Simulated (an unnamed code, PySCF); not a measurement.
C₄H₇B, singlet, at a GFN2-xTB geometry, with bond 11-9 at 1.8 times its length. Base run: CASSCF(4,5)/STO-3G in PySCF.

The PySCF input:
```python
from pyscf import gto, scf, mcscf
import numpy

mol = gto.M(
    atom='''
B     0.340761    0.188187    0.032690
C    -0.975649   -0.538240   -0.095419
C    -2.027424   -1.118164   -0.197945
H    -2.945313   -1.624706   -0.287617
C     0.511157    1.603745   -0.643364
H     1.546361    1.849201   -0.869686
H     0.154469    2.363740    0.053725
H    -0.077826    1.720646   -1.550610
C     1.516954   -0.484858    0.841216
H     2.251777    0.228636    1.207120
H     2.469938   -1.716460   -0.355744
H     1.170110   -1.084277    1.680446
''',
    basis='sto-3g',
    charge=0,
    spin=0,
    verbose=4,
)

mf = scf.RHF(mol)
mf.kernel()
mc = mcscf.CASSCF(mf, 5, 4)
mc.fix_spin_(ss=0.0)
mc.kernel()
occ = numpy.linalg.eigvalsh(mc.fcisolver.make_rdm1(mc.ci, mc.ncas, mc.nelecas))[::-1]
ss = mc.fcisolver.spin_square(mc.ci, mc.ncas, mc.nelecas)[0]
print('natural occupations', occ.round(4), ' <S^2>', round(ss, 4))
```

Programs used: unnamed code, PySCF; a row that names a program was run with it.

Each row names what was changed in the base input (with any setting that the change needs).

```tsv
change	ΔE vs base (kcal/mol)	natural occupations	<S^2> of the state
base	0.000	1.93 1.72 0.28 0.07 0.00	0.00
active space = 8 electrons, 9 orbitals	…	…	0.00
correction = SC-NEVPT2	…	1.93 1.72 0.28 0.07 0.00	0.00
active space = 8 electrons, 8 orbitals	-43.95	1.98 1.92 1.92 1.73 0.27 0.08 0.08 0.02	0.00
code = unnamed	-0.164	-	-
code = unnamed; correction = SC-NEVPT2, all electrons	-150.8	-	-
active space = 6 electrons, 8 orbitals	…	…	0.00
orbitals = fixed (CASCI); correction = SC-NEVPT2	-151.1	1.95 1.80 0.19 0.05 0.00	0.00
state_average = 2 states	3.51	-	-
fix_spin_ = off	0.000	1.93 1.72 0.28 0.07 0.00	0.00
solver = newton	-0.079	1.92 1.72 0.28 0.08 0.00	0.00
```

**Question.** Some entries are withheld; supply them.

**Answer.** 
- active space = 8 electrons, 9 orbitals, ΔE vs base (kcal/mol): -56.22
- active space = 8 electrons, 9 orbitals, natural occupations: 1.98 1.92 1.92 1.72 0.28 0.08 0.08 0.02 0.00
- correction = SC-NEVPT2, ΔE vs base (kcal/mol): -146.6
- active space = 6 electrons, 8 orbitals, ΔE vs base (kcal/mol): -36.15
- active space = 6 electrons, 8 orbitals, natural occupations: 1.93 1.92 1.72 0.28 0.08 0.07 0.00 0.00

Active orbitals are taken around the Fermi level unless the row says otherwise; CASSCF can end in different local minima, and two programs can end on different orbitals. State-averaged rows give the lowest state.

The unnamed code warned in this series: other orbitals give a lower active-space energy.
